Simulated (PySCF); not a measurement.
CH₈FNOSi₂. Atoms are numbered in the order given.

```xyz
14

C      2.6411     1.5299    -0.2943
Si     1.6671    -0.0131     0.1771
N      0.0570     0.4227     0.7606
Si    -1.4490    -0.2245     0.2459
O     -1.2479    -1.8677     0.0433
F     -1.9384     0.3561    -1.2124
H      2.1199     2.0958    -1.0924
H      2.7718     2.2029     0.5781
H      3.6523     1.2575    -0.6609
H      1.4563    -0.9050    -1.0117
H      2.4372    -0.7736     1.2277
H      0.0029     1.1490     1.4813
H     -2.5145     0.1617     1.2193
H     -1.7958    -2.2626    -0.6569
```

Geometry: PBE-D3(BJ)/def2-SVP. The structure was generated by enumeration; whether it is a known compound was not checked. The values are those of a single conformer.

Method: PySCF with PBE/def2-TZVP.

ESP charges are fitted to the potential on shells at 1.4 to 2.0 van der Waals radii. Atomic charges (e):

```csv
atom,Löwdin,IAO,ESP fit,Mulliken,meta-Löwdin
C1,-0.48,-0.73,-0.79,…,-0.60
Si2,0.19,0.86,0.69,0.30,0.71
N3,-0.18,-0.93,-0.61,-0.44,-0.78
Si4,-0.09,1.39,0.61,0.59,1.24
O5,-0.10,-0.77,-0.63,-0.47,-0.73
F6,-0.01,-0.53,-0.28,…,-0.50
H7,0.13,0.16,0.20,…,0.13
H8,0.13,0.16,0.20,…,0.13
H9,0.13,0.16,0.20,…,0.13
H10,-0.02,-0.12,-0.10,-0.02,-0.09
H11,-0.03,-0.14,-0.15,-0.04,-0.11
H12,0.18,0.28,0.31,…,0.25
H13,-0.04,-0.17,-0.08,…,-0.13
H14,0.18,0.37,0.44,0.31,0.35
```

Problem. What belongs in the gaps? (The exact figures need the calculation; the answer reports its results.)

Solution. 
- C1, Mulliken: -0.47
- F6, Mulliken: -0.30
- H7, Mulliken: 0.14
- H8, Mulliken: 0.13
- H9, Mulliken: 0.13
- H12, Mulliken: 0.21
- H13, Mulliken: -0.06

Computed Mayer and Wiberg (Löwdin basis) orders of the bonds:
```tsv
bond	Mayer	Wiberg
C1–Si2	1.01	1.25
Si2–N3	1.06	1.34
N3–Si4	1.19	1.47
Si4–O5	1.25	1.68
Si4–F6	1.12	1.67
C1–H7	0.94	0.90
C1–H8	0.94	0.90
C1–H9	0.94	0.90
Si2–H10	0.94	0.91
Si2–H11	0.93	0.92
N3–H12	0.89	0.88
Si4–H13	0.92	0.91
O5–H14	0.88	1.01
```
